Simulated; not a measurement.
# Molecular dynamics of MgH12Cl2O6

Input:

```yaml
accuracy: low
crystal:
  lattice:
    - [6.265827, 0.0, 0.0]
    - [0.0, 6.265827, 0.0]
    - [0.0, 0.0, 6.265827]
  atoms:
    - { symbol: O, position: [0.60586849, 0.62520484, 0.33191486] }
    - { symbol: H, position: [0.65028596, 0.53588815, 0.21036334] }
    - { symbol: H, position: [0.53119581, 0.74466687, 0.2478704] }
    - { symbol: O, position: [0.4500493, 0.8796008, 0.05589576] }
    - { symbol: H, position: [0.48536878, 0.75973929, -0.04108583] }
    - { symbol: H, position: [0.56746866, 0.97975447, 0.02285403] }
    - { symbol: O, position: [0.19113671, 0.55725581, 0.66625126] }
    - { symbol: H, position: [0.1102862, 0.67181636, 0.59313826] }
    - { symbol: H, position: [0.19554683, 0.58786528, 0.81907685] }
    - { symbol: O, position: [0.86555365, -0.00708022, 0.92531697] }
    - { symbol: H, position: [0.89993768, 0.14440447, 0.94704426] }
    - { symbol: H, position: [0.85494011, -0.01973329, 0.77020972] }
    - { symbol: O, position: [-0.00046386, 0.86668538, 0.42111815] }
    - { symbol: H, position: [-0.04210613, 0.78008414, 0.29801103] }
    - { symbol: H, position: [0.09821049, 0.9756162, 0.3592744] }
    - { symbol: O, position: [0.71089662, 0.20284209, 0.4516513] }
    - { symbol: H, position: [0.84739353, 0.27807073, 0.43326347] }
    - { symbol: H, position: [0.75419456, 0.05472582, 0.42206902] }
    - { symbol: Mg, position: [0.45202437, 0.41275837, 0.52067818] }
    - { symbol: Cl, position: [0.61882711, 0.44063733, 0.86718349] }
    - { symbol: Cl, position: [0.18969602, 0.29675821, 0.25751648] }
basis:
  ecutwfc: 420.0
kpoints:
  mp_grid: { grid: [1, 1, 1] }
hamiltonian:
  xc: pbe
  dispersion: d3bj
scf:
  occupations: { method: fermi_dirac, width: 0.02 }
  lower_state_search: "off"
md:
  timestep: 0.5
  n_steps: 300
  ensemble: nvt_langevin
  temperature: 1500.0
  initial_velocities: maxwell_boltzmann
  seed: 277814
  friction: 0.02
```

Run as:

```bash
$ dft run input.yaml --threads 1 --pin off --max-ram 3072MiB --backend cpu --events-out ev --progress --plain --runs-dir out
```

It starts from a partly relaxed structure (largest force component 0.34 eV/Å).

Output, in part (step lines):

```
md step     0: t =     0.00 fs  T =  1428.6 K  F+E_penalty+E_count = -7686.83721782 eV  E_kin = 3.877800 eV  (8 SCF iters)
[... lines left out ...]
```

The steps, from the saved trajectory:

| time (fs) | T (K) | potential energy less start (eV) |
| --- | --- | --- |
| 0.0 | 1429 | 0.000 |
| 5.0 | 989 | 1.020 |
| 10.0 | 1156 | 1.128 |
| 15.0 | 1142 | 1.599 |
| 20.0 | 1171 | 2.182 |
| 25.0 | 1122 | 2.397 |
| 30.0 | 1314 | 2.035 |
| 35.0 | 1322 | 2.097 |
| 40.0 | 1270 | 2.069 |
| 45.0 | 1379 | 2.079 |
| 50.0 | 1244 | 2.372 |
| 55.0 | 1215 | 1.933 |
| 60.0 | 1047 | 1.907 |
| 65.0 | 1086 | 1.959 |
| 70.0 | 1123 | 2.111 |
| 75.0 | 1288 | 1.889 |
| 80.0 | 1360 | 2.009 |
| 85.0 | 1485 | 1.923 |
| 90.0 | 1055 | 1.902 |
| 95.0 | 1043 | 2.459 |
| 100.0 | 1155 | 1.844 |
| 105.0 | 964 | 1.795 |
| 110.0 | 1188 | 1.785 |
| 115.0 | 1208 | 1.966 |
| 120.0 | 1220 | 1.853 |
| 125.0 | 1329 | 2.244 |
| 130.0 | 1386 | 2.215 |
| 135.0 | 1129 | 2.591 |
| 140.0 | 987 | 2.817 |
| 145.0 | 1389 | 2.744 |
| 150.0 | 1371 | 2.997 |

All steps were run. The mean temperature of the second half is 19 % below the set value. A run of 0.15 ps of so small a system gives no equilibrium averages. Limits of this set-up: coarse k mesh, low accuracy level.

Mean squared displacements from the first frame to the last, about the centre of mass: O 1.05 Å², H 2.72 Å², Mg 0.07 Å², Cl 0.46 Å².

Last frame:

```xyz
21
Lattice="6.2658 0.0000 0.0000 0.0000 6.2658 0.0000 0.0000 0.0000 6.2658" Properties=species:S:1:pos:R:3
O 3.994 3.568 2.145
H 4.312 4.471 1.997
H 4.002 3.448 1.214
O 2.209 5.929 1.081
H 3.167 5.874 0.551
H 1.900 6.799 1.025
O 1.780 3.803 4.532
H 0.930 4.281 4.268
H 1.729 3.666 5.451
O 4.407 -1.161 5.822
H 5.217 -0.666 5.640
H 3.844 -0.796 5.137
O 0.158 5.471 2.922
H -0.061 5.893 2.137
H -0.257 5.962 3.646
O 2.945 0.363 3.698
H 1.914 0.329 3.509
H 2.915 -0.041 2.691
Mg 2.836 2.353 3.376
Cl 4.098 2.140 5.221
Cl 0.744 2.197 1.583
```

The run took 4.3 min on 1 thread of AMD EPYC 9B14 (Zen 4), with other jobs on the host, peak memory 0.46 GiB.
